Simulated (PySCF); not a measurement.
Task: What does the PBE0-D3(BJ)/def2-SVP structure of [RuCp(CO)2(NCH)]+, `C#[N]->[Ru+2]1234(<-[C-]#[O+])(<-[C-]#[O+])<-[cH]5[cH]->1[cH]->2[cH-]->3[cH]->45` look like in three dimensions? (Charge +1 and singlet state.)

Result: 
```
atom  x, y, z in Å
Ru1    0.0628    0.1938   -0.4382
C2     0.4168   -1.0043    1.4157
C3    -0.9336   -0.5015    1.4397
C4    -0.8716    0.9118    1.4626
C5     0.5066    1.3055    1.4066
C6     1.2938    0.1066    1.4251
H7     0.7122   -2.0529    1.4186
H8    -1.8412   -1.1043    1.4603
H9    -1.7263    1.5882    1.4911
H10    0.8869    2.3254    1.4460
H11    2.3833    0.0603    1.4188
C12    1.6019    0.4699   -1.5106
O13    2.5561    0.6509   -2.0986
C14   -0.9209    1.4440   -1.4744
O15   -1.5175    2.2272   -2.0401
N16   -0.5461   -1.3394   -1.6070
C17   -0.8960   -2.2180   -2.2603
H18   -1.2235   -3.0463   -2.8776
```

Orientation and origin are arbitrary. Atoms count from 1 in this order. Ru1 (ruthenium bonded to 7 C and N) has angles from 36.9° to 158.3°. The 5 C–C bonds span 1.415 Å (C3–C4) to 1.441 Å (C2–C3), a spread of 0.026 Å. The C–Ru distances run from 1.896 Å (Ru1–C12) to 2.237 Å (Ru1–C3), a spread of 0.341 Å.

Bonds between heavy atoms (Å): Ru1–C2 2.236, Ru1–C3 2.237, Ru1–C4 2.236, Ru1–C5 2.199, Ru1–C6 2.235, Ru1–C12 1.896, Ru1–C14 1.898, Ru1–N16 2.022, C2–C3 1.441, C2–C6 1.415, C3–C4 1.415, C4–C5 1.434, C5–C6 1.434, C12–O13 1.135, C14–O15 1.136, N16–C17 1.149.

Method used: PySCF 2.14.0, PBE0-D3(BJ)/def2-SVP geometry optimisation, gas phase, def2 core potentials past Kr.

Point group: Cs (every atom within 0.08 Å of its image). Not checked by PBE0-D3(BJ)/def2-SVP frequencies. Torsions: Ru1–C2–C3–Ru1 0°, Ru1–C2–C6–Ru1 0°, Ru1–C3–C4–Ru1 0°, Ru1–C4–C5–Ru1 0°, Ru1–C5–C6–Ru1 0°.

Time and hardware: the PBE0-D3(BJ)/def2-SVP geometry optimisation behind this (18 atoms in its input) took 5.3 min (wall time) on one thread of Arm Neoverse V2, with a peak memory of 1.1 GiB. The host was shared with other jobs, which can slow a run.
